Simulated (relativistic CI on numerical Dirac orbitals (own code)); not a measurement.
## Fr21+: q coefficients and field-shift factors

Method of calculation: Dirac-Coulomb-Breit CI, KLI orbitals optimised for each configuration, derivatives by finite differences, unscaled Slater integrals, QED left out (own radial code, finite nucleus).

Configuration list (outside the closed core [Kr] 4d10 4f14): 5s²5p⁴, 5s5p⁵, 5s²5p³5d, 5p⁶, 5s5p⁴5d, 5s²5p³5f. Double excitations out of closed p, d and f shells are left out; levels of such configurations are missing from the list, as are those of other unlisted configurations, and high levels can miss mixing partners.

With x = (α/α₀)² − 1 an excitation energy changes as ω = ω₀ + qx; K = 2q/ω₀ is the relative enhancement. Terms are leading LS components, so labels can repeat. The field-shift factor is F = δν/δ⟨r²⟩ for the transition from the lowest level.

Lowest level 5s²5p⁴ ³P2.

```csv
Level,ω₀ (cm⁻¹),q (cm⁻¹),F (GHz/fm²)
5s²5p⁴ ¹S0,45050,3189,-1.77
5s²5p⁴ ³P1,347572,482500,-168
5s²5p⁴ ¹D2,368723,480800,-167
5s²5p³5d ³F°2,696821,35790,-1.58
5s²5p³5d ⁵D°1,706762,60510,-73.4
5s²5p³5d ³P°0,710278,29320,30.3
5s²5p³5d ³F°3,713339,31930,31.6
5s²5p⁴ ³P0,735187,962400,-345
5s5p⁵ ³P°2,755419,258100,-569
5s²5p³5d ³F°4,766281,89680,36
5s²5p³5d ³D°3,833604,106600,27.3
5s²5p³5d ³P°1,835810,204000,-317
5s5p⁵ ³P°2,849807,407500,-1000
```

At this charge energies of transitions that change n are usually good to better than 1 %, and those within a shell (Δn = 0) to a few per cent.

**Question.** Which transition from the lowest level has the largest |K|?

**Answer.** 5s²5p⁴ ³P1 at 347572 cm⁻¹, K = 2.78.
